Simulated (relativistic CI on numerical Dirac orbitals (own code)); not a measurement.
Sensitivity of the levels of No LXIX to α and to the nuclear radius

These numbers are calculated, not measured: Dirac-Coulomb-Breit CI, KLI orbitals optimised for each configuration, derivatives by finite differences, unscaled Slater integrals, QED left out (own radial code, finite nucleus).

Configurations in the expansion (outside the closed core [Ar] 3d10): 4s²4p⁴, 4s²4p³4d, 4s4p⁵, 4s²4p²4d², 4p⁶, 4s²4p³4f, 4s4p⁴4d, 4s²4p²4f². Levels of other configurations are missing.

With x = (α/α₀)² − 1 an excitation energy changes as ω = ω₀ + qx; K = 2q/ω₀ is the relative enhancement. Terms are leading LS components, so labels can repeat. The field-shift factor is F = δν/δ⟨r²⟩ for the transition from the lowest level.

Lowest level 4s²4p⁴ ³P2.

```tsv
Level	ω₀ (cm⁻¹)	q (cm⁻¹)	K	F (GHz/fm²)
4s²4p⁴ ¹S0	115583	5050	0.0874	13.6
4s²4p³4d ³D°2	2118223	159700	0.151	203
4s²4p³4d ³P°0	2159643	162300	0.15	211
4s²4p³4d ³D°1	2172619	168900	0.155	166
4s²4p³4d ³F°3	2173646	162700	0.15	214
4s²4p³4d ³F°4	2986135	1.049e+06	0.703	335
4s²4p³4d ³D°2	3055269	1.075e+06	0.704	228
4s²4p³4d ³D°3	3189232	1.072e+06	0.672	319
4s²4p³4d ³D°1	3241299	1.076e+06	0.664	302
4s²4p²4d² ³F2	4245348	350500	0.165	306
4s²4p²4d² ³P0	4367343	358500	0.164	308
4s²4p⁴ ³P1	4370187	6.751e+06	3.09	-6520
4s²4p⁴ ¹D2	4421791	6.724e+06	3.04	-6510
```

At this charge energies of transitions that change n are usually good to better than 1 %, and those within a shell (Δn = 0) to a few per cent.
